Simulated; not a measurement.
Results at the PBE0-D4/def2-TZVP geometry: HOMO energy (PBE0/def2-TZVPP) -7.03 eV; LUMO energy (PBE0/def2-TZVPP) -1.45 eV; HOMO energy (PBE/def2-TZVPP) -5.94 eV.

Problem. Which molecule gave them?
A. `NC[SiH](Cl)Cl`
B. `FC[SiH]([SiH3])[SiH3]`
C. `C[SiH](N)[GaH2]`
D. `[CH3][Ge]1([Cl])[O][SiH2]1`

Solution. D. The others give `C[SiH](N)[GaH2]`: -6.91, -1.87, -5.71; `NC[SiH](Cl)Cl`: -6.99, 0.21, -5.60; `FC[SiH]([SiH3])[SiH3]`: -7.93, -0.43, -6.86.

Wall-clock time of a run on species here: PBE0-D4/def2-TZVP vibrational analysis, 2.8 min. It ran on 4 threads of Arm Neoverse V1. Shared host; development build.
